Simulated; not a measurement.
Reaction (redistribution): `[SiH3]C[Se][SiH3]` + `C#[C][GaH][Cl]` → `[SiH3][Se][GaH][Cl]` + `C#CC[SiH3]`

Isolated molecules relaxed with PBE0-D4/def2-TZVP; ΔE leaves out vibrations. CCSD(T)/CBS is the MP2 limit (def2-TZVPP, def2-QZVPP) plus CCSD(T) − MP2 in def2-TZVPP, frozen cores. Functionals use def2-TZVPP. B3LYP here is the variant with VWN-RPA as its local correlation; programs differ in this. For Ga, Se outer-core shells are correlated without core-valence functions, which leaves a few kJ/mol of doubt a bond. Scalar relativity is left out up to krypton. Each species was taken in one conformer, which may not be the lowest.

| level | ΔE (kJ/mol) | difference from CCSD(T)/CBS |
| --- | --- | --- |
| PBE-D4 | -111.8 | -10.1 |
| r2SCAN-D4 | -112.1 | -10.4 |
| PBE0-D4 | -114.7 | -13.0 |
| B3LYP-D4 | -108.3 | -6.6 |
| ωB97X-V | -104.5 | -2.8 |
| ωB97M-V | -104.6 | -2.9 |
| B2PLYP | -105.5 | -3.8 |
| PBE | -113.6 | -11.9 |
| r2SCAN | -112.7 | -11.0 |
| PBE0 | -116.3 | -14.6 |
| B3LYP | -111.2 | -9.5 |
| HF/def2-TZVPP | -111.0 | -9.3 |
| MP2/def2-TZVPP | -99.2 | 2.5 |
| SCS-MP2/def2-TZVPP | -95.6 | 6.1 |
| CCSD/def2-TZVPP | -98.3 | 3.4 |
| CCSD(T)/def2-TZVPP | -96.3 | 5.4 |
| HF/def2-QZVPP | -110.3 | -8.6 |
| MP2/def2-QZVPP | -102.1 | -0.4 |
| SCS-MP2/def2-QZVPP | -97.9 | 3.8 |
| HF/CBS(def2) | -110.2 | -8.5 |
| MP2/CBS(def2) | -104.6 | -2.9 |
| CCSD/CBS(def2) | -103.7 | -2.0 |
| CCSD(T)/CBS | -101.7 | 0 |

Largest T1 diagnostic among the species: 0.013.

In def2-TZVPP, CCSD(T) changes the Hartree–Fock value by +14.7 kJ/mol (the triples alone add +2.0 kJ/mol) and MP2 changes it by +11.8 kJ/mol.

CCSD(T)/CBS has its own doubt, a few kJ/mol and more with outer-core shells, so smaller differences from it don't rank the levels.

Wall times of runs on species here (6 to 12 atoms): PBE-D4/def2-TZVPP single point (4 runs), 1.1 to 4.3 s each on 2 to 4 threads; PBE0-D4/def2-TZVP vibrational analysis (3 runs), 32 s to 3.1 min each on 2 to 4 threads, plus one NVIDIA H100 GPU for one of the runs. They ran on various AMD EPYC processors (where recorded). Some hosts and some GPUs were shared, and the program was a development build.
